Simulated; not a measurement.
Reaction (ligand exchange at the Si–C bond): `BC[SiH2][SiH3]` + H₂Te → `[SiH3][SiH2][TeH]` + `BC`

Gas-phase electronic energies from the program, PBE0-D4/def2-TZVP geometries. CCSD(T)/CBS adds triple-zeta CCSD(T) − MP2 to the extrapolated MP2 energy (def2 sets, frozen cores). This one scheme is used for every species. Functionals use def2-TZVPP. Elements past krypton have def2 core potentials. For Te outer-core shells are correlated without core-valence functions, which leaves a few kJ/mol of doubt a bond. One conformer a species, not always the lowest.

Question: Is it downhill or uphill in electronic energy at CCSD(T)/CBS, and by how much? (Estimate.)

Answer: The calculation gave: Downhill: ΔE = -52.9 kJ/mol.

Question: What do these levels give: CAM-B3LYP-D4, revPBE, PBE0, r2SCANh, LC-ωPBE, HF/def2-QZVPP? (Estimate.)

Answer: Computed: CAM-B3LYP-D4 -46.6, revPBE -55.1, PBE0 -53.3, r2SCANh -51.1, LC-ωPBE -48.8, HF/def2-QZVPP -58.2 kJ/mol.

Question: What do rigid-rotor, harmonic-oscillator terms from PBE0-D4/def2-TZVP frequencies (298.15 K, 1 bar) make of the CCSD(T)/CBS value? (Estimate.)

Answer: the program gave: ΔZPE = +7.3 kJ/mol, ΔH = -45.2 kJ/mol, ΔS = 21 J/(mol·K), ΔG = -51.4 kJ/mol. Modes under 50 cm⁻¹ make the entropy rough.

Largest T1 diagnostic among the species: 0.012.

Leaving LDA and LC-ωPBE aside and taking each functional with its dispersion term where it has one, the values, not all of them listed here, spread over 10.5 kJ/mol, from BHLYP-D4 to B97M-V. LDA lies +10.1 kJ/mol from PBE without D4. At CCSD(T), def2-SVP lies +8.9 kJ/mol from the extrapolated value and def2-TZVPP +7.8 kJ/mol.

Wall times of runs on species here (3 to 13 atoms): CCSD(T)/def2-SVP single point (4 runs), 0.25 to 4.6 s each; LC-wPBE/def2-TZVPP single point (3 runs), 1.5 to 4 s each; B97M-V/def2-TZVPP single point (4 runs), 0.9 to 16 s each; PBE0-D4/def2-TZVP vibrational analysis (4 runs), 1.5 s to 3.1 min each. They ran on 2 to 4 threads of Arm Neoverse V1 or Arm Neoverse V2 (where recorded). Some hosts were shared, and the program was a development build.
